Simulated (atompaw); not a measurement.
## Pseudopotential generation for Ag (Z = 47): PAW (atompaw), LDA (PW92), scalar-relativistic.

The input file (atompaw 4.2.0.5):

```
Ag 47
LDA-PW scalarrelativistic loggrid 1500 logderivrange -9 5 351
5 5 4 0 0 0
5 0 0.5
5 1 0.5
0 0 0
c
c
c
v
v
c
c
v
v
c
v
2
1.90 1.45 1.45 1.90
n
n
y
3.8
n
custom rrkj gramschmidtortho sinc
bessel
1.30
0.50
1.80
1.90
1.90
1.90
PWSCFOUT
UPFDX 0.0125d0 UPFXMIN -7.d0 UPFZMESH 47.d0
END
```

Command:

```bash
atompaw < Ag.input > Ag.log
```

The program printed (summary file):

```
Completed calculations for Ag (AE)

 Exchange-correlation type: LDA, Perdew-Wang correlation

 Radial integration grid is logarithmic
 r0 =   1.8425370E-04 h =   8.6599239E-03   n =      1500 rmax =   8.0000000E+01

 Scalar relativistic calculation

 AEatom converged in  50 iterations
   nz     =  47.00
   delta  =       5.442381203439E-17

 All Electron Orbital energies:
  n  l      occupancy      energy
  1  0      2.0000000E+00 -1.8595171E+03
  2  0      2.0000000E+00 -2.7391742E+02
  3  0      2.0000000E+00 -5.0242617E+01
  4  0      2.0000000E+00 -7.0652051E+00
  5  0      5.0000000E-01 -4.0011198E-01
  2  1      6.0000000E+00 -2.4586636E+02
  3  1      6.0000000E+00 -4.1028964E+01
  4  1      6.0000000E+00 -4.3896739E+00
  5  1      5.0000000E-01 -1.0497661E-01
  3  2      1.0000000E+01 -2.6452609E+01
  4  2      1.0000000E+01 -6.3913531E-01

 Total energy
   Total                    :   -10622.12445508916244

 ---
 Completed calculations for Ag (SC)

 Exchange-correlation type: LDA, Perdew-Wang correlation

 Radial integration grid is logarithmic
 r0 =   1.8425370E-04 h =   8.6599239E-03   n =      1500 rmax =   8.0000000E+01

 Scalar relativistic calculation

 SCatom converged in   4 iterations
   nz     =  47.00
   delta  =       2.054139095236E-15

 Valence Electron Orbital energies:
  n  l      occupancy      energy
   4  0      2.0000000E+00 -7.0652051E+00
   5  0      5.0000000E-01 -4.0011198E-01
   4  1      6.0000000E+00 -4.3896739E+00
   5  1      5.0000000E-01 -1.0497661E-01
   4  2      1.0000000E+01 -6.3913531E-01

 Total energy
   Total                    :   -10622.12445508922065
   Valence                  :     -547.16090630618999

 PAW parameters:
       lmax =            2
         rc =    1.9145938598237779
        irc =         1069
   rc_shape =    1.4511512714494641
    rc_vloc =    1.4511512714494641
    rc_core =    1.9145938598237779
   Vloc: truncated form - Vps(r)=A.sin(qr)/r for r<rc
   Projector type: RRKJ pseudization + Gram-Schmidt ortho.
   Sinc^2 compensation charge shape zeroed at   1.4512E+00

 Number of basis functions     6
 No.   n  nodes  l      Energy         Cp coeff         Occ
  1    4    3    0   -0.7065205E+01  0.1000000E+01  0.2000000E+01
  2    5    4    0   -0.4001120E+00  0.9773313E+00  0.5000000E+00
  3    4    2    1   -0.4389674E+01  0.1000000E+01  0.6000000E+01
  4    5    3    1   -0.1049766E+00  0.8609383E+00  0.5000000E+00
  5    4    1    2   -0.6391353E+00  0.1000000E+01  0.1000000E+02
  6  999    2    2    0.3800000E+01  0.8049633E+00  0.0000000E+00

 Eigenvalues of overlap operator (in the basis of projectors):
    1        2.97810229E-02
    2        2.88532560E-01
    3        1.80887567E+00
    4        1.60573869E+01
    5        2.33750218E+01
    6        3.69991079E+01

 Orbital leakage outside PAW augmentation regions
   orb  is_core?  %out_of_sphere
   1 0    T           0.00
   2 0    T           0.00
   3 0    T           0.00
   4 0    F           0.66
   5 0    F          85.86
   2 1    T           0.00
   3 1    T           0.00
   4 1    F           2.04
   5 1    F          96.87
   3 2    T           0.00
   4 2    F          18.73

 Summary of PAW energies
   Total valence energy     :   -547.16133781917438
   Smooth energy            :    126.58046938716433
   One center               :   -673.74180720633865
   Smooth kinetic           :     63.99007272359139
   Vloc energy              :     35.43186265922434
   Smooth exch-corr         :    -19.58268029078056
   One-center xc            :   -268.59592251994201
```

The run took about 8 s on one core of a shared server CPU.
